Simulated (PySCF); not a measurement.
**¹⁷O shieldings along a series**

GIAO PBE0/pcSseg-1 on GFN2-xTB geometries (PySCF, gas phase, non-relativistic):

```tsv
SMILES	Hirshfeld charge (e) of O	σ(O) (ppm)
C=C[Si@@H](O)N(C)CC[SiH3]	-0.306	298.8
C=C[Si@H](O)N(C)CCN	-0.343	275.1
C#CCN(C)[Si@@H](O)C=C	-0.299	304.4
C=CCN(C)[Si@H](O)C=C	-0.303	298.2
C=C[Si@@H](O)N(C)C/C=N/C	-0.310	296.7
C=C[Si@H](O)N(C)CC	-0.300	304.0
[H]/N=C\CN(C)[Si@H](O)C=C	-0.302	296.7
C=C[Si@@H](O)N(C)C	-0.306	294.2
C=C[Si@@H](O)N(C)CCC	-0.306	296.1
```

(1) Fit σ(O) as a line in the Hirshfeld charge of O. How well does it hold?

(2) A further member, `C=C[Si@H](O)N(C)CCC#N`, has x = -0.299. What does the line predict, and what does the calculation give?

Results:

(1) σ = 485.2 + 613.5 x, with x in e; correlation +0.96, rms deviation 2.2 ppm, largest 3.3 ppm at `C=C[Si@@H](O)N(C)C`. A charge says how many electrons sit at the atom, not how easily they circulate, so such a line holds only within like compounds.

(2) The line gives 301.8 ppm; the calculation 306.9 ppm, a difference of 5.1 ppm, outside the usual scatter of the fit.

Timing: 10 timed runs behind this (PBE0/pcSseg-1 NMR shielding; inputs of 18 to 24 atoms) took 45 s to 2.1 min of wall time each (median 94 s), on one thread of Arm Neoverse N1. The hosts were shared, so the times are rough.
